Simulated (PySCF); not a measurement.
## ²⁹Si chemical shifts

PySCF 2.14 calculation with coordinates at the GFN2-xTB level and PBE0/pcSseg-1 with gauge-including orbitals; no solvent, one conformer, non-relativistic Hamiltonian, one averaged value for each set of equivalent atoms.

Shieldings were converted by a linear fit to measured shifts: ²⁹Si: δ = 279.94 − 0.822σ (rms 8.9 ppm, 72 shifts, 25.8 ppm with the 6 outliers that the fit left out vs TMS, solution or neat liquid). Occasional misses reach two or three times the rms, and more in compound classes unlike the fitted ones.

Question: Give the ²⁹Si shifts of `C=CP(C)[SiH3]`, `C[Si@@H]1[SiH2]C[SiH2][SiH2]1`, `FC/C(=C\[SiH3])C[SiH3]`, `F[SiH2]N(C[SiH3])C1=CC1`, `C[C@H]1[SiH2][Si@H]([SiH3])[SiH2]1`, `CN(C)[Si@H](F)N[SiH3]`, `C[Si]1(C)[SiH2][SiH2][SiH2]1`, `NCCN[SiH2][SiH2]F`, `F[C@@H]1C[Si@H]1CC#CC(Cl)Cl`, `C[SiH2]CS[Si@@H](Cl)C1CC1`.

Answer: 
```json
{"compound": "C=CP(C)[SiH3]", "environment": "silicon bonded to P, 3 H", "δ (ppm)": "-66.3"}
{"compound": "[CH3:1][Si@@H:2]1[SiH2:3][CH2:4][SiH2:5][SiH2:6]1", "environment": "Si3: silicon bonded to C, Si, 2 H, in a 5-membered ring", "δ (ppm)": "-61.1"}
{"compound": "[CH3:1][Si@@H:2]1[SiH2:3][CH2:4][SiH2:5][SiH2:6]1", "environment": "Si5: silicon bonded to C, Si, 2 H, in a 5-membered ring", "δ (ppm)": "-63.0"}
{"compound": "[CH3:1][Si@@H:2]1[SiH2:3][CH2:4][SiH2:5][SiH2:6]1", "environment": "Si2: silicon bonded to C, 2 Si, H, in a 5-membered ring", "δ (ppm)": "-70.9"}
{"compound": "[CH3:1][Si@@H:2]1[SiH2:3][CH2:4][SiH2:5][SiH2:6]1", "environment": "Si6: silicon bonded to 2 Si, 2 H, in a 5-membered ring", "δ (ppm)": "-107.8"}
{"compound": "[F:1][CH2:2]/[C:3](=[CH:4]\\[SiH3:5])[CH2:6][SiH3:7]", "environment": "Si7: silicon bonded to C, 3 H", "δ (ppm)": "-62.0"}
{"compound": "[F:1][CH2:2]/[C:3](=[CH:4]\\[SiH3:5])[CH2:6][SiH3:7]", "environment": "Si5: silicon bonded to C, 3 H", "δ (ppm)": "-76.4"}
{"compound": "[F:1][SiH2:2][N:3]([CH2:4][SiH3:5])[C:6]1=[CH:7][CH2:8]1", "environment": "Si2: silicon bonded to F, N, 2 H", "δ (ppm)": "-22.3"}
{"compound": "[F:1][SiH2:2][N:3]([CH2:4][SiH3:5])[C:6]1=[CH:7][CH2:8]1", "environment": "Si5: silicon bonded to C, 3 H", "δ (ppm)": "-67.4"}
{"compound": "[CH3:1][C@H:2]1[SiH2:3][Si@H:4]([SiH3:5])[SiH2:6]1", "environment": "Si3/6: silicon bonded to C, Si, 2 H, in a 4-membered ring (×2)", "δ (ppm)": "-43.9"}
{"compound": "[CH3:1][C@H:2]1[SiH2:3][Si@H:4]([SiH3:5])[SiH2:6]1", "environment": "Si5: silicon bonded to Si, 3 H", "δ (ppm)": "-99.7"}
{"compound": "[CH3:1][C@H:2]1[SiH2:3][Si@H:4]([SiH3:5])[SiH2:6]1", "environment": "Si4: silicon bonded to 3 Si, H, in a 4-membered ring", "δ (ppm)": "-102.6"}
{"compound": "[CH3:1][N:2]([CH3:3])[Si@H:4]([F:5])[NH:6][SiH3:7]", "environment": "Si4: silicon bonded to F, 2 N, H", "δ (ppm)": "-33.2"}
{"compound": "[CH3:1][N:2]([CH3:3])[Si@H:4]([F:5])[NH:6][SiH3:7]", "environment": "Si7: silicon bonded to N, 3 H", "δ (ppm)": "-55.9"}
{"compound": "[CH3:1][Si:2]1([CH3:3])[SiH2:4][SiH2:5][SiH2:6]1", "environment": "Si2: silicon bonded to 2 C, 2 Si, in a 4-membered ring", "δ (ppm)": "-10.4"}
{"compound": "[CH3:1][Si:2]1([CH3:3])[SiH2:4][SiH2:5][SiH2:6]1", "environment": "Si4/6: silicon bonded to 2 Si, 2 H, in a 4-membered ring (×2)", "δ (ppm)": "-80.9"}
{"compound": "[CH3:1][Si:2]1([CH3:3])[SiH2:4][SiH2:5][SiH2:6]1", "environment": "Si5: silicon bonded to 2 Si, 2 H, in a 4-membered ring", "δ (ppm)": "-98.2"}
{"compound": "[NH2:1][CH2:2][CH2:3][NH:4][SiH2:5][SiH2:6][F:7]", "environment": "Si6: silicon bonded to F, Si, 2 H", "δ (ppm)": "-5.1"}
{"compound": "[NH2:1][CH2:2][CH2:3][NH:4][SiH2:5][SiH2:6][F:7]", "environment": "Si5: silicon bonded to N, Si, 2 H", "δ (ppm)": "-52.0"}
{"compound": "F[C@@H]1C[Si@H]1CC#CC(Cl)Cl", "environment": "silicon bonded to 3 C, H, in a 3-membered ring", "δ (ppm)": "-98.0"}
{"compound": "[CH3:1][SiH2:2][CH2:3][S:4][Si@@H:5]([Cl:6])[CH:7]1[CH2:8][CH2:9]1", "environment": "Si5: silicon bonded to C, Cl, S, H", "δ (ppm)": "10.7"}
{"compound": "[CH3:1][SiH2:2][CH2:3][S:4][Si@@H:5]([Cl:6])[CH:7]1[CH2:8][CH2:9]1", "environment": "Si2: silicon bonded to 2 C, 2 H", "δ (ppm)": "-46.8"}
```

Cost: 10 timed runs behind this (PBE0/pcSseg-1 NMR shielding; inputs of 14 to 22 atoms) took 26 s to 2.7 min of wall time each (median 65 s), on one thread of various Arm Neoverse and Intel Xeon processors (where recorded). Some hosts were shared with other jobs.
